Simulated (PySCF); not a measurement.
All of these have the formula C5H9FSi2. Level of theory: TDDFT CAM-B3LYP/def2-SVPD, vertical, gas phase, core orbitals frozen in the response in PySCF. Geometries: GFN2-xTB; one conformer of each isolated species. Triplets are in the Tamm–Dancoff approximation.

A. `CC1=C[SiH2]C=C[Si@@H]1F`
B. `CC#C[Si@H]1C[Si@@H](F)C1`
C. `C#C[C@@H]1CC[SiH2][Si@H]1F`

Lowest singlet levels (six at most, fewer where fewer were computed) with oscillator strengths:

1. 5.55 eV (f 0.002); 6.05 eV (f 0.027); 6.07 eV (f 0.007); 6.50 eV (f 0.063); 6.82 eV (f 0.214); 7.10 eV (f 0.069); T1 4.05 eV
2. 5.68 eV (f 0.001); 6.42 eV (f 0.001); 6.52 eV (f 0.016); 6.61 eV (f 0.065); 6.76 eV (f 0.005); 7.00 eV (f 0.012); T1 5.10 eV
3. 5.90 eV (f 0.000); 6.14 eV (f 0.027); 6.18 eV (f 0.002); 7.06 eV (f 0.000); 7.07 eV (f 0.012); 7.09 eV (f 0.002); T1 5.00 eV

Question: Which spectrum belongs to which structure?

Answer: 1 = A, 2 = C, 3 = B.
- A: S1 at 5.55 eV, HOMO-1→LUMO (83%); Löwdin shares by element: HOMO carbon 75% or more, silicon 6% or more (atoms not listed hold the other 19%); LUMO carbon 49% or more, silicon 12% or more (atoms not listed hold the other 39%); HOMO -9.10 and LUMO -0.09 eV.
- B: S1 at 5.90 eV, HOMO-1→LUMO (60%), HOMO-1→LUMO+6 (12%); Löwdin shares by element: HOMO carbon 77% or more (atoms not listed hold the other 23%); LUMO silicon 29%, carbon 25% or more (atoms not listed hold the other 46%); HOMO -8.89 and LUMO 0.73 eV.
- C: S1 at 5.68 eV, HOMO→LUMO (88%); Löwdin shares by element: HOMO carbon 60% or more, silicon 14% or more (atoms not listed hold the other 27%); LUMO silicon 55%, hydrogen 14% or more (atoms not listed hold the other 31%); HOMO -8.63 and LUMO 0.29 eV.
A and C have S1 within 0.13 eV of each other; their strongest listed levels stand at 6.82 eV (f 0.214) and 6.61 eV (f 0.065).

Time and hardware: 3 timed runs behind this (TDDFT CAM-B3LYP/def2-SVPD; inputs of 17 atoms) took 78 s to 2.1 min of wall time each, on one thread of various Arm Neoverse and Intel Xeon processors. The hosts were shared with other jobs.
